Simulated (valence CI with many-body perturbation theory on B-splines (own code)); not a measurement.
## E1 line list for Fm LXIX

Computed by configuration interaction combined with many-body perturbation theory (CI+MBPT): four valence electrons over a frozen Dirac-Fock core [Ar] 3d10, radial functions for each j: 11 s, 11 p, 10 d, 8 f, 5 g, 2 h, with the one-electron correlation potential Σ1 (screened to all orders), the two-electron term Σ2, the three-electron term Σ3, Breit, model QED; selected single and double excitations, second order for the rest, scaled by the run's own slope (own B-spline code, finite nucleus).

The last digits are not significant, and no measured levels were compared; by estimate large intervals hold to a few tenths of a per cent, small ones and those within an open d or f shell to about a per cent. Among the levels kept, up to 610 cm⁻¹ of a level comes from second order outside the variational space, and about a tenth of that is noise between levels of different J, which matters for small intervals.

Lines 201 to 250 of 572 in falling wavelength, among levels below 140.34 Ry, chosen from the strongest by gf and those to the six lowest levels. Wavelengths and rates use the calculated energies. Electric multipoles are in the length gauge, E1 and E2 with the static RPA response of the core. Weak lines are less certain than strong ones. Lines between different terms over intervals too small for the method are left out, as are lines whose strength nearly cancels. The highest levels of a list are the least certain.

Levels are named by their leading jj configuration (3d3/2^4 stands for four electrons in 3d with j = 3/2), which in mixed levels can hold well under half, so a name can repeat and another be missing. Letters in brackets count levels of one name in rising energy.

```tsv
λ vac (Å)	Upper	Lower	A (s⁻¹)	S (a.u.) with core polarisation	S without
34.93	(4s 4p1/2 4p3/2 4d5/2) J=2 [a]	(4s 4p1/2 4p3/2^2) J=2 [a]	7.92e+11	8.33e-02	8.68e-02
34.90	(4p1/2^2 4p3/2 4d5/2) J=1	(4p1/2^2 4p3/2^2) J=0	1.01e+12	6.34e-02	6.60e-02
34.88	(4s 4p1/2 4p3/2 4d5/2) J=3 [b]	(4s 4p1/2 4p3/2^2) J=3	7.48e+11	1.10e-01	1.14e-01
34.86	(4s 4p1/2 4p3/2 4d5/2) J=0	(4s 4p1/2 4p3/2^2) J=1 [b]	1.15e+12	2.41e-02	2.51e-02
34.84	(4s 4p1/2 4d5/2^2) J=1 [b]	(4s 4p1/2 4p3/2 4d5/2) J=1 [c]	4.22e+11	2.64e-02	2.75e-02
34.83	(4s^2 4p1/2 4d5/2) J=3	(4s^2 4p1/2 4p3/2) J=2	1.08e+12	1.57e-01	1.64e-01
34.82	(4s 4p1/2 4d5/2^2) J=2 [b]	(4s 4p1/2 4p3/2 4d5/2) J=1 [b]	4.04e+11	4.21e-02	4.38e-02
34.81	(4s 4p1/2 4d3/2 4d5/2) J=2 [c]	(4s 4p1/2 4p3/2 4d3/2) J=1 [b]	1.68e+11	1.74e-02	1.82e-02
34.79	(4s 4p1/2 4d3/2 4d5/2) J=1 [b]	(4s 4p1/2 4p3/2 4d3/2) J=2 [b]	3.01e+11	1.88e-02	1.96e-02
34.74	(4s^2 4p1/2 4f5/2) J=2	(4s^2 4p1/2 4d3/2) J=1	6.14e+11	6.35e-02	6.61e-02
34.73	(4s 4p1/2 4p3/2 4d5/2) J=2 [c]	(4s 4p1/2 4p3/2^2) J=1 [b]	1.97e+11	2.04e-02	2.12e-02
34.72	(4s^2 4d3/2 4d5/2) J=2	(4s^2 4p3/2 4d3/2) J=2	6.81e+11	7.04e-02	7.33e-02
34.69	(4s 4p1/2 4d5/2^2) J=3 [a]	(4s 4p1/2 4p3/2 4d5/2) J=2 [b]	1.86e+11	2.69e-02	2.80e-02
34.69	(4s 4p1/2 4p3/2 4f5/2) J=2 [c]	(4s 4p1/2 4p3/2 4d3/2) J=1 [d]	7.86e+11	8.09e-02	8.43e-02
34.67	(4s 4p1/2 4d5/2^2) J=4 [b]	(4s 4p1/2 4p3/2 4d5/2) J=4 [c]	5.11e+11	9.46e-02	9.87e-02
34.64	(4s 4p1/2 4d3/2 4d5/2) J=2 [a]	(4s 4p1/2 4p3/2 4d3/2) J=2 [a]	5.60e+11	5.75e-02	5.99e-02
34.61	(4s 4p1/2^2 4d5/2) J=3	(4s 4p1/2^2 4p3/2) J=2	1.03e+12	1.47e-01	1.53e-01
34.56	(4s 4p1/2 4p3/2 4d5/2) J=1 [c]	(4s 4p1/2 4p3/2^2) J=1 [a]	1.12e+12	6.87e-02	7.16e-02
34.55	(4s 4p1/2 4d3/2 4d5/2) J=2 [a]	(4s 4p1/2 4p3/2 4d3/2) J=1 [a]	3.89e+11	3.96e-02	4.13e-02
34.52	(4s 4p1/2 4p3/2 4f5/2) J=1 [c]	(4s 4p1/2 4p3/2 4d3/2) J=0 [b]	6.33e+11	3.86e-02	4.02e-02
34.51	(4s^2 4d5/2^2) J=0	(4s^2 4p3/2 4d5/2) J=1	2.70e+12	5.48e-02	5.71e-02
34.50	(4s 4p1/2 4p3/2 4d5/2) J=4 [b]	(4s 4p1/2 4p3/2^2) J=3	7.18e+11	1.31e-01	1.36e-01
34.49	(4s 4p1/2 4p3/2 4d5/2) J=2 [c]	(4s 4p1/2 4p3/2^2) J=2 [b]	2.38e+11	2.40e-02	2.51e-02
34.46	(4s 4p1/2 4d5/2^2) J=2 [a]	(4s 4p1/2 4p3/2 4d5/2) J=3 [a]	2.64e+11	2.67e-02	2.78e-02
34.46	(4s 4p1/2 4d5/2^2) J=3 [a]	(4s 4p1/2 4p3/2 4d5/2) J=4 [b]	1.39e+11	1.97e-02	2.05e-02
34.43	(4s^2 4d3/2 4d5/2) J=1	(4s^2 4p3/2 4d3/2) J=1	7.02e+11	4.24e-02	4.42e-02
34.42	(4s^2 4d3/2 4d5/2) J=1	(4s^2 4p3/2 4d3/2) J=0	5.45e+11	3.29e-02	3.43e-02
34.41	(4s^2 4p3/2 4d5/2) J=1	(4s^2 4p3/2^2) J=0	1.34e+12	8.08e-02	8.42e-02
34.40	(4s^2 4p1/2 4d5/2) J=2	(4s^2 4p1/2 4p3/2) J=1	1.21e+12	1.21e-01	1.26e-01
34.40	(4s 4p1/2 4d3/2 4d5/2) J=3 [d]	(4s 4p1/2 4p3/2 4d3/2) J=2 [c]	2.55e+11	3.59e-02	3.74e-02
34.38	(4s^2 4d3/2 4f5/2) J=2	(4s^2 4d3/2^2) J=2	3.95e+11	3.96e-02	4.12e-02
34.37	(4s 4p1/2 4d3/2 4d5/2) J=2 [d]	(4s 4p1/2 4p3/2 4d3/2) J=1 [c]	3.77e+11	3.78e-02	3.93e-02
34.36	(4s 4p1/2 4p3/2 4d5/2) J=2 [c]	(4s 4p1/2 4p3/2^2) J=1 [a]	7.52e+11	7.53e-02	7.85e-02
34.32	(4s 4p1/2 4p3/2 4d5/2) J=3 [d]	(4s 4p1/2 4p3/2^2) J=2 [b]	1.83e+12	2.55e-01	2.66e-01
34.30	(4s 4p1/2 4p3/2 4d5/2) J=2 [d]	(4s 4p1/2 4p3/2^2) J=1 [b]	1.45e+12	1.45e-01	1.51e-01
34.29	(4p1/2^2 4p3/2 4d5/2) J=3	(4p1/2^2 4p3/2^2) J=2	1.80e+12	2.51e-01	2.62e-01
34.27	(4s 4p1/2 4p3/2 4d5/2) J=2 [b]	(4s 4p1/2 4p3/2^2) J=3	2.18e+11	2.16e-02	2.26e-02
34.27	(4s 4p1/2 4d3/2 4d5/2) J=1 [a]	(4s 4p1/2 4p3/2 4d3/2) J=0 [a]	5.48e+11	3.26e-02	3.40e-02
34.26	(4s 4p1/2 4d3/2 4d5/2) J=1 [a]	(4s 4p1/2 4p3/2 4d3/2) J=1 [a]	6.47e+11	3.85e-02	4.01e-02
34.23	(4s 4p1/2 4p3/2 4d5/2) J=1 [b]	(4s 4p1/2 4p3/2^2) J=0	7.44e+11	4.42e-02	4.61e-02
34.21	(4s 4p1/2 4p3/2 4f5/2) J=1 [b]	(4s 4p1/2 4p3/2 4d3/2) J=1 [c]	3.57e+11	2.12e-02	2.21e-02
34.14	(4s 4p1/2 4d5/2^2) J=3 [b]	(4s 4p1/2 4p3/2 4d5/2) J=3 [c]	4.20e+11	5.78e-02	6.02e-02
34.13	(4s 4p1/2 4d5/2^2) J=3 [a]	(4s^2 4d3/2^2) J=2	1.05e+11	1.44e-02	1.50e-02
34.13	(4s 4p1/2 4p3/2 4d5/2) J=3 [a]	(4s 4p1/2 4p3/2^2) J=2 [a]	1.26e+12	1.74e-01	1.81e-01
34.13	(4s 4p1/2 4p3/2 4f5/2) J=3 [b]	(4s 4p1/2 4p3/2 4d3/2) J=2 [c]	7.56e+11	1.04e-01	1.08e-01
34.10	(4s^2 4d3/2 4f5/2) J=3	(4s 4p1/2 4p3/2 4d5/2) J=2 [b]	2.47e+11	3.39e-02	3.52e-02
34.09	(4s 4p1/2 4p3/2 4f7/2) J=4 [a]	(4s 4p1/2 4p3/2 4d3/2) J=3 [c]	1.33e+11	2.33e-02	2.43e-02
34.09	(4s 4p1/2 4d5/2^2) J=3 [a]	(4s 4p1/2 4p3/2 4d5/2) J=3 [b]	7.77e+11	1.06e-01	1.11e-01
34.07	(4s 4p1/2 4p3/2 4f5/2) J=1 [b]	(4s 4p1/2 4p3/2 4d3/2) J=2 [c]	3.31e+11	1.94e-02	2.02e-02
34.06	(4s 4p1/2 4p3/2 4d5/2) J=2 [d]	(4s 4p1/2 4p3/2^2) J=2 [b]	2.50e+11	2.43e-02	2.54e-02
```

Time and hardware: the run behind this took 2.6 min (wall time) on one thread of Arm Neoverse V1. The host was shared with other jobs.
